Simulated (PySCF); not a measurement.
**Dipole moment and polarisability of `C#[C][GeH2][O]C[C@@H](C)CC`**

Compound: C7H14GeO.
Structure used (PBE0-D3(BJ)/def2-SVP), in Å, numbered top down from 1:
```
atom  x, y, z in Å
C1     3.5876    0.9965    1.2204
C2     2.9141   -0.0069    1.3608
Ge3    1.8134   -1.5523    1.5445
O4     0.2643   -1.2007    0.7511
C5     0.2303   -0.7642   -0.5886
C6    -1.1385   -0.1698   -0.8941
C7    -2.2248   -1.2357   -0.8183
C8    -1.4675    1.0151    0.0181
C9    -0.4650    2.1576   -0.0222
H10    4.1885    1.8811    1.1017
H11    1.4717   -1.8131    3.0121
H12    2.5118   -2.7414    0.8617
H13    1.0176   -0.0095   -0.7773
H14    0.4242   -1.6119   -1.2760
H15   -1.0797    0.2031   -1.9348
H16   -3.2138   -0.8152   -1.0569
H17   -2.0298   -2.0610   -1.5212
H18   -2.2697   -1.6614    0.1957
H19   -1.5566    0.6385    1.0508
H20   -2.4672    1.3912   -0.2589
H21   -0.8131    3.0094    0.5820
H22   -0.3097    2.5238   -1.0507
H23    0.5164    1.8572    0.3768
```

Level: B3LYP/def2-SVPD (PySCF), static field, nuclei fixed, core orbitals frozen in the response. The polarisability tensor in these axes (au):

```
x   123.40   8.76   8.54
y     8.76 123.51  -1.82
z     8.54  -1.82 103.20
```

Task: Diagonalise the tensor; give its mean and Δα, where Δα² is half the sum of the squared differences of the eigenvalues.

Result: Principal values 99.07, 117.99 and 133.05 au; mean 116.70 au = 17.29 Å³ = 19.24 × 10⁻⁴⁰ C²·m²/J; Δα = 29.49 au (25 % of the mean).

Task: What is the dipole moment, and where does it point?

Result: (1.10, 0.28, -0.37) D, 1.19 D in size, pointing from the negative to the positive side. Measured along this direction, the outermost atoms are H16 at the negative end and H10 at the positive end.

Task: Directions of the eigenvectors, and the extent of the frame along each?

Result: Largest value along (0.74, 0.65, 0.17), where the nuclei span 7.62 Å; middle along (-0.55, 0.73, -0.41), 6.20 Å; least along (-0.39, 0.21, 0.90), 3.40 Å. The response follows the extents in order.

Task: Refractivity n − 1 of an ideal gas of it at 350 K and 1 atm, from the electronic α?

Result: N = p/kT = 2.0968 × 10¹⁹ cm⁻³, so n − 1 = 2π × N × 17.29 × 10⁻²⁴ cm³ = 2278 × 10⁻⁶ at long wavelengths, for an ideal gas.

Task: In a dilute gas of rigid molecules at 500 K, how does the orientational term μ²/3kT compare with the electronic polarisability?

Result: In Gaussian units μ²/3kT = 6.82 Å³ against 17.29 Å³, a ratio of 0.39; the Debye molar polarisation (4π/3)N_A(α + μ²/3kT) is 60.8 cm³/mol, leaving out the vibrational part.

Task: Traceless (Buckingham) quadrupole moment about the centre of nuclear charge: eigenvalues?

Result: -3.79, 0.33, 3.46 D·Å. The values depend on the origin, since the dipole doesn't vanish. The electronic extent ⟨r²⟩ about the same centre is 2174 bohr², a root-mean-square distance of 2.52 Å for the 96 electrons.

Task: Find the Langevin capture rate constant for NO+ (29.998 u) meeting this molecule (188.026 u), k = 2.342 × 10⁻⁹ cm³/s × √(α in Å³ / reduced mass in u).

Result: The reduced mass is 25.87 u, so k = 1.91 × 10⁻⁹ cm³/s. The formula leaves out the permanent dipole, which adds to the capture rate.

Isolated species at its PBE0-D3(BJ)/def2-SVP geometry (one conformer only). The calculation is non-relativistic, for germanium too.

The TDDFT B3LYP/def2-SVPD run behind this (23 atoms in its input) took 12 min of wall time on one thread of Arm Neoverse V1, with a peak memory of 1.4 GiB. The host was shared with other jobs, which can slow a run.
